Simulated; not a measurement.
Values are calculated unless marked as measured or tabulated.
The lawrencium ion Lr15+, 88 electrons, occupied as [Hg] 5f8.

Code: a radial shooting solver on a logarithmic mesh with Libxc functionals. Model: scalar-relativistic Kohn-Sham, PBE, spin-polarised, spherical densities, finite nucleus; open shells are filled with parallel spins first (spin-orbit coupling, left out, can overturn this in heavy ions); Fermi nuclear charge, rms radius 5.95 fm (estimated from 0.836 A^(1/3) + 0.57 fm).

Energy parts (hartree):
| part | energy |
|---|---|
| total | -37423.1686 |
| kinetic | 46536.3064 |
| electron-nucleus | -96107.6206 |
| Hartree | 12718.6908 |
| exchange-correlation | -570.5452 |

Orbitals (lengths in bohr, moments of r in powers of bohr; <r^-3> diverges for s and p1/2):
| orbital | occ. | eigenvalue (hartree) | <r> | <r^-3> |
|---|---|---|---|---|
| 1s down | 1 | -5661.064 | 0.01143 | - |
| 1s up | 1 | -5661.063 | 0.01143 | - |
| 2s up | 1 | -1116.467 | 0.04791 | - |
| 2s down | 1 | -1116.465 | 0.04790 | - |
| 2p up | 3 | -886.6464 | 0.04633 | 78120 |
| 2p down | 3 | -886.6446 | 0.04633 | 78120 |
| 3s up | 1 | -299.7510 | 0.1241 | - |
| 3s down | 1 | -299.7000 | 0.1241 | - |
| 3p up | 3 | -237.5216 | 0.1311 | 19830 |
| 3p down | 3 | -237.4664 | 0.1311 | 19840 |
| 3d up | 5 | -192.7454 | 0.1201 | 1956 |
| 3d down | 5 | -192.7014 | 0.1201 | 1956 |
| 4s up | 1 | -89.02592 | 0.2657 | - |
| 4s down | 1 | -88.99451 | 0.2657 | - |
| 4p up | 3 | -68.77942 | 0.2915 | 5541 |
| 4p down | 3 | -68.75361 | 0.2914 | 5538 |
| 4d up | 5 | -51.70684 | 0.3009 | 509.2 |
| 4d down | 5 | -51.67722 | 0.3008 | 509.0 |
| 4f up | 7 | -34.80783 | 0.2891 | 118.5 |
| 4f down | 7 | -34.75966 | 0.2890 | 118.4 |
| 5s up | 1 | -28.93555 | 0.5327 | - |
| 5s down | 1 | -28.78956 | 0.5315 | - |
| 5p up | 3 | -22.31160 | 0.6031 | 1501 |
| 5p down | 3 | -22.13097 | 0.6017 | 1513 |
| 5d up | 5 | -16.24482 | 0.6792 | 121.7 |
| 5d down | 5 | -16.04435 | 0.6781 | 122.6 |
| 6s up | 1 | -12.00036 | 1.033 | - |
| 6s down | 1 | -11.82516 | 1.038 | - |
| 5f up | 7 | -10.45040 | 0.8045 | 20.96 |
| 5f down | 1 | -10.24496 | 0.8063 | 21.00 |
| 6p up | 0 | -9.84704 | 1.182 | 420.2 |
| 6p down | 0 | -9.70683 | 1.191 | 409.5 |
| 7s up | 0 | -6.65012 | 1.764 | - |
| 7s down | 0 | -6.58323 | 1.773 | - |

The highest occupied level is 5f down at -278.78 eV. Summed over all electrons, <r^2> = 20.04 bohr^2, which gives a Langevin (diamagnetic) susceptibility term of -15.9 x 10^-6 cm^3/mol.

Cost: the calculation behind this took 0.34 s (wall time) on one thread (processor not recorded).
